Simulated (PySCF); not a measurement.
Spectra and structures to be paired. Level of theory: PySCF 2.14.0, density-fitted response routines, TDDFT CAM-B3LYP/def2-SVPD, vertical, gas phase, core orbitals frozen in the response. Geometries: PBE0-D3(BJ)/def2-SVP; one conformer of each isolated species. Triplets are in the Tamm–Dancoff approximation.

A. `CC(C)=CC(N)=O`
B. `CC(=O)N=C(C)C`
C. `FC1=C[C@@H](F)C=CC1`
D. `FC1=C(F)CCC=C1`
E. `C1(=O)CCCCN1`

Lowest singlet levels (six at most, fewer where fewer were computed) with oscillator strengths:

1. 259 nm (f 0.123); 209 nm (f 0.013); 199 nm (f 0.011); 181 nm (f 0.004); 173 nm (f 0.026); 171 nm (f 0.049); T1 2.81 eV
2. 264 nm (f 0.005); 231 nm (f 0.001); 187 nm (f 0.077); 176 nm (f 0.013); 172 nm (f 0.149); 170 nm (f 0.127)
3. 187 nm (f 0.033); 182 nm (f 0.011); 174 nm (f 0.058); 169 nm (f 0.012); 167 nm (f 0.004); 160 nm (f 0.660); T1 4.34 eV
4. 221 nm (f 0.001); 186 nm (f 0.030); 177 nm (f 0.082); 171 nm (f 0.077); 158 nm (f 0.006); 156 nm (f 0.010); T1 5.17 eV
5. 252 nm (f 0.000); 204 nm (f 0.468); 189 nm (f 0.082); 181 nm (f 0.000); 173 nm (f 0.013); 172 nm (f 0.045)

Question: Which spectrum belongs to which structure?

Answer: 1 = D, 2 = B, 3 = C, 4 = E, 5 = A.
- A: S1 at 4.92 eV, HOMO-1→LUMO (88%); Löwdin shares by element: HOMO carbon 66% or more, oxygen 7% (atoms not listed hold the other 26%); LUMO carbon 61% or more, oxygen 11% (atoms not listed hold the other 28%); HOMO -8.56 and LUMO 0.34 eV.
- B: S1 at 4.70 eV, HOMO→LUMO (85%); Löwdin shares by element: HOMO oxygen 46%, nitrogen 26%, carbon 14% or more; LUMO carbon 39% or more, nitrogen 24%, oxygen 11% (atoms not listed hold the other 26%); HOMO -8.60 and LUMO 0.36 eV.
- C: S1 at 6.63 eV, HOMO→LUMO (84%), HOMO→LUMO+1 (14%); Löwdin shares by element: HOMO carbon 66% or more, fluorine 10% or more (atoms not listed hold the other 24%); LUMO carbon 60% or more, fluorine 7% or more (atoms not listed hold the other 33%); HOMO -8.92 and LUMO 0.82 eV.
- D: S1 at 4.78 eV, HOMO→LUMO (98%); Löwdin shares by element: HOMO carbon 70% or more (atoms not listed hold the other 30%); LUMO carbon 73% or more (atoms not listed hold the other 27%); HOMO -7.61 and LUMO 0.10 eV.
- E: S1 at 5.62 eV, HOMO→LUMO+1 (25%), HOMO→LUMO (14%), HOMO-1→LUMO+1 (10%); Löwdin shares by element: HOMO oxygen 53%, nitrogen 18%, carbon 16% or more; LUMO carbon 42% or more (atoms not listed hold the other 57%); HOMO -8.61 and LUMO 1.02 eV.
A and D have S1 within 0.15 eV of each other; their strongest listed levels stand at 6.07 eV (f 0.468) and 4.78 eV (f 0.123).
B and D have S1 within 0.08 eV of each other; their strongest listed levels stand at 7.23 eV (f 0.149) and 4.78 eV (f 0.123).

Cost: 5 timed runs behind this (TDDFT CAM-B3LYP/def2-SVPD; inputs of 14 to 16 atoms) needed 31 s to 2.9 min of wall time each (median 2.5 min), on one thread of various Arm Neoverse and Intel Xeon processors (where recorded). Some hosts were shared with other jobs, which can slow a run.
